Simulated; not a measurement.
Calculated with an electronic-structure code (gas phase, PBE0-D4/def2-TZVP geometries, no zero-point term in ΔE). CCSD(T)/CBS adds triple-zeta CCSD(T) − MP2 to the extrapolated MP2 energy (def2 sets, frozen cores). Functionals use def2-TZVPP. Each species was taken in one conformer, which may not be the lowest.

Reaction (ligand exchange at the Si–C bond): `CO[SiH2]CN` + `CCO` → `CCO[SiH2]OC` + CH₃NH₂

`CO[SiH2]CN`:

Cartesian coordinates in Å:
```
C 1.964 0.300 0.731
O 0.901 -0.366 1.378
Si -0.362 -1.048 0.585
C -1.474 0.212 -0.251
N -0.776 0.846 -1.368
H 2.671 0.629 1.494
H 2.487 -0.370 0.039
H 1.607 1.168 0.170
H -1.128 -1.804 1.606
H 0.145 -1.975 -0.475
H -2.432 -0.267 -0.515
H -1.711 0.976 0.498
H -1.359 1.539 -1.821
H -0.531 0.161 -2.071
```

`CCO`:

Z-matrix (Å, degrees):
```
C
C 1 1.513
H 1 1.092 2 110.6
H 1 1.093 2 110.8 3 120.4
H 1 1.095 2 111.1 3 -120.1
O 2 1.413 1 112.9 3 56.8
H 2 1.099 1 110.2 3 -178.8
H 2 1.093 1 110.3 3 -60.9
H 6 0.961 2 108.2 1 58.8
```

`CCO[SiH2]OC`:

Cartesian coordinates in Å:
```
C 1.019 1.311 2.186
C 0.096 0.428 1.384
O 0.783 -0.062 0.246
Si 0.301 -1.369 -0.611
O -1.112 -1.149 -1.406
C -1.270 -0.237 -2.470
H 1.371 2.147 1.579
H 0.498 1.712 3.059
H 1.888 0.747 2.530
H -0.787 0.992 1.061
H -0.260 -0.410 1.999
H 0.039 -2.514 0.294
H 1.403 -1.608 -1.574
H -1.318 0.793 -2.104
H -2.204 -0.468 -2.985
H -0.448 -0.311 -3.191
```

CH₃NH₂:

Z-matrix (Å, degrees):
```
C
N 1 1.453
H 1 1.092 2 109.4
H 1 1.100 2 115.4 3 -121.6
H 1 1.092 2 109.4 3 116.8
H 2 1.012 1 110.6 3 62.6
H 2 1.012 1 110.6 3 -179.3
```

```
             level  ΔE (kJ/mol)
            PBE-D4       -109.3
         r2SCAN-D4       -121.3
           ωB97X-V       -119.9
               PBE       -110.1
            r2SCAN       -121.3
     HF/def2-TZVPP       -138.9
CCSD(T)/def2-TZVPP       -122.3
    MP2/def2-QZVPP       -125.0
```

(1) What does CCSD(T)/CBS give? (Best estimate.)

Largest T1 diagnostic among the species: 0.011.

Results:

(1) The program gave: -122.2 kJ/mol. The listed levels differ from it by 12.9, 0.9, 2.3, 12.1, 0.9, -16.7, -0.1, -2.8 kJ/mol.

From PBE to PBE0 (25 % exact exchange), in def2-TZVPP and without D4, ΔE moves by −3.8 kJ/mol. In def2-TZVPP, CCSD(T) changes the Hartree–Fock value by +16.6 kJ/mol (the triples alone add +1.9 kJ/mol) and MP2 changes it by +14.3 kJ/mol.

CCSD(T)/CBS has its own doubt, a few kJ/mol and more with outer-core shells, so smaller differences from it don't rank the levels.

Wall-clock times of runs on species here (7 to 16 atoms): PBE-D4/def2-TZVPP single point (4 runs), 1.1 to 3.5 s each on 2 to 4 threads, plus one NVIDIA H100 GPU for one of the runs; r2SCAN-D4/def2-TZVPP single point (4 runs), 2.1 to 6.5 s each on 2 to 4 threads, plus one NVIDIA H100 GPU for one of the runs; CCSD(T)/def2-TZVPP single point (4 runs), 7 s to 6.1 min each on 2 to 4 threads, plus one NVIDIA H100 GPU for one of the runs; PBE0-D4/def2-TZVP vibrational analysis (3 runs), 25 to 77 s each on 2 to 3 threads, plus one NVIDIA H100 GPU for one of the runs. The processor was Arm Neoverse V1 (where recorded). Some hosts and some GPUs were shared with other jobs. The program was a development build.
